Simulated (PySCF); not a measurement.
## Identify the compound

Molecular formula: C11H7F. Simulated spectra:

1H NMR (600 MHz, computed): δ 7.65 (m, 1H), 7.63 (m, 1H), 7.36 (m, 1H), 7.05 (d, 1H), 6.59 (m, 1H), 4.31 (m, 1H), 1.57 (d, 1H).

13C{1H} NMR (computed): δ 172.0 (C), 153.7 (C), 145.4 (C), 143.9 (CH), 139.9 (CH), 127.3 (CH), 120.3 (CH), 118.4 (CH), 83.8 (C), 77.0 (CH), 43.4 (CH).

PySCF 2.14.0 with density-fitted response routines calculation with shieldings: GIAO PBE0/pcSseg-1 and GFN2-xTB geometry; one computed conformer, non-relativistic, isolated molecule.

Shifts are taken against calculated references (same method and geometry level): TMS for 1H (σref 31.72), 13C (σref 186.93).

Deduce the structure.

Results:


The formula gives 8 degrees of unsaturation (2 rings in the answer). 11 carbon signals for 11 carbons: no two carbons are equivalent. Carbon types of the structure: 4 × C, 7 × CH, which accounts for all hydrogens. δC 172.0: aromatic carbon bearing fluorine; an ipso carbon deshielded by its heteroatom. δC 153.7, 145.4: substituted aromatic carbon. δC 143.9, 139.9: alkene CH; the olefinic region. δC 127.3, 120.3, 118.4: aromatic CH. δC 83.8: alkyne carbon; sp carbons lie upfield of alkene carbons because the cylindrical π system leaves one tensor component strongly shielded. δC 77.0: terminal alkyne carbon; sp carbons lie upfield of alkene carbons because the cylindrical π system leaves one tensor component strongly shielded. δH 7.65, 7.63, 7.36: hydrogen on an aromatic CH; the ring current deshields protons in the ring plane.

The compound is SMILES C#C[C@H]1C=Cc2ccc(F)cc21.

The data come from this structure; uniqueness wasn't tested.

Splittings by 19F in the carbon and heteronuclear signals aren't shown, as no couplings were computed. Shifts are as computed. Against solution values, carbons near 30 ppm lie about +3 ppm off and those near 130 ppm about +5 ppm. Of 1211 compounds with measured shifts, 218 miss one by over three times the rms of a fit or turn the order of signals round; such compounds aren't used in these exercises. Multiplicities follow the n + 1 count of equivalent neighbours, as no J values were calculated; m marks all less simple cases, F and P coupling included.

The PBE0/pcSseg-1 NMR shielding run behind this (19 atoms in its input) took 61 s of wall time on one thread of Arm Neoverse V1, with a peak memory of 1.1 GiB. The host was shared, so the time is rough.
